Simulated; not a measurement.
Input (CCSD(T)/def2-QZVPPD):
A basis named .json is the Basis Set Exchange file of that set.

Input:
```yaml
crystal:
  periodic: [false, false, false]
  atoms:
    - {symbol: Re, position_ang: [-0.00000000, -0.00000000, -0.16820080]}
    - {symbol: O, position_ang: [0.00000000, 0.00000000, 1.57688253]}
basis:
  gaussian:
    orbitals: def2-QZVPPD.json
magnetization: {spin_polarized: true, initial_magnetization: 5}
correlation: {method: ccsd_t, electrons: outside_noble_gas}
```

Output:

```
Functional definition: HF
integrals: 0.66 GiB planned
999 factors; integrals over basis functions are off by at most 4.8e-4 eV
mean field: 0.43 GiB planned
mean field evaluation 1: about -4143.0241 eV, gradient 3.0e1 eV
mean field evaluation 2: about -4143.0319 eV, gradient 3.0e1 eV
mean field evaluation 4: about -4146.7066 eV, gradient 4.5e0 eV
mean field evaluation 8: about -4147.1656 eV, gradient 7.0e-1 eV
mean field evaluation 16: about -4147.2141 eV, gradient 3.4e-4 eV
mean field evaluation 32: about -4147.1796 eV, gradient 3.9e-1 eV
mean field evaluation 64: about -4146.5315 eV, gradient 8.4e-1 eV
mean field evaluation 96: about -4146.4891 eV, gradient 4.0e-4 eV
mean field evaluation 128: about -4146.4891 eV, gradient 2.6e-3 eV
mean field evaluation 160: about -4141.6856 eV, gradient 4.9e0 eV
mean field evaluation 192: about -4145.0818 eV, gradient 2.9e0 eV
mean field evaluation 224: about -4144.9763 eV, gradient 5.6e-4 eV
mean field evaluation 256: about -4144.0048 eV, gradient 1.8e-2 eV
mean field evaluation 288: about -4143.8276 eV, gradient 2.9e0 eV
mean field evaluation 320: about -4144.0046 eV, gradient 7.4e-3 eV
mean field evaluation 352: about -4143.2564 eV, gradient 4.2e-1 eV
mean field evaluation 384: about -4143.2744 eV, gradient 5.1e-4 eV
mean field evaluation 416: about -4143.1888 eV, gradient 1.1e-1 eV
mean field evaluation 448: about -4143.1894 eV, gradient 3.1e-2 eV
mean field evaluation 480: about -4143.0972 eV, gradient 2.4e-2 eV
mean field evaluation 512: about -4142.8023 eV, gradient 5.2e-4 eV
mean field evaluation 544: about -4142.4810 eV, gradient 1.7e-1 eV
mean field evaluation 576: about -4142.6868 eV, gradient 1.1e0 eV
mean field evaluation 608: about -4142.8911 eV, gradient 1.8e-1 eV
mean field evaluation 640: about -4147.2138 eV, gradient 5.5e-2 eV
mean field evaluation 672: about -4144.0048 eV, gradient 1.5e-2 eV
mean field evaluation 704: about -4140.3881 eV, gradient 1.3e1 eV
mean field evaluation 736: about -4142.7792 eV, gradient 7.7e0 eV
mean field -4147.21412921 eV, -152.4073081657 hartree, gradient 3.7e-6 eV, S^2 8.843939; 11 other end points of the search recorded, 0 dependent functions left out
determinant -4147.21412921 eV, -152.4073081657 hartree, with singles and doubles -4158.59896911 eV, -152.8256933151 hartree
determinant -4146.48906036 eV, -152.3806623771 hartree, with singles and doubles -4156.94803051 eV, -152.7650224406 hartree
determinant -4144.97629056 eV, -152.3250691124 hartree, with singles and doubles -4155.33931484 eV, -152.7059032303 hartree
determinant -4144.00479163 eV, -152.2893671852 hartree, with singles and doubles -4154.31230098 eV, -152.6681611670 hartree
determinant -4144.00463359 eV, -152.2893613771 hartree, with singles and doubles -4154.31139108 eV, -152.6681277287 hartree
determinant -4143.98237264 eV, -152.2885433022 hartree, with singles and doubles -4154.35060711 eV, -152.6695688913 hartree
5 core orbitals not correlated
reference -4147.21412921 eV, -152.4073081657 hartree; 9, 4 occupied and 143, 148 virtual orbitals, 999 factors
second order -11.68256083 eV of doubles, -0.00000000 eV of singles
coupled cluster: 1.40 GiB planned
cycle   1  -11.23158699 eV  change   -9.1e-1 eV  update   3.2e-2
cycle   2  -11.29199840 eV  change   -6.0e-2 eV  update   1.2e-2
cycle   3  -11.28829023 eV  change    3.7e-3 eV  update   8.8e-3
cycle   4  -11.29676794 eV  change   -8.5e-3 eV  update   4.1e-3
cycle   5  -11.30069622 eV  change   -3.9e-3 eV  update   2.3e-3
cycle   6  -11.30419266 eV  change   -3.5e-3 eV  update   1.0e-3
cycle   7  -11.30394384 eV  change    2.5e-4 eV  update   4.5e-4
cycle   8  -11.30416690 eV  change   -2.2e-4 eV  update   2.0e-4
cycle   9  -11.30423741 eV  change   -7.1e-5 eV  update   8.9e-5
cycle  10  -11.30420154 eV  change    3.6e-5 eV  update   4.5e-5
cycle  11  -11.30419838 eV  change    3.2e-6 eV  update   2.0e-5
cycle  12  -11.30421662 eV  change   -1.8e-5 eV  update   1.0e-5
cycle  13  -11.30420937 eV  change    7.2e-6 eV  update   4.5e-6
coupled cluster: 1.40 GiB planned
perturbative correction -0.70234323 eV, -0.0258106376 hartree
Total energy: -4159.22068180 eV, -152.8485408353 hartree
```

The spin state was set by rule; other spins were not relaxed.
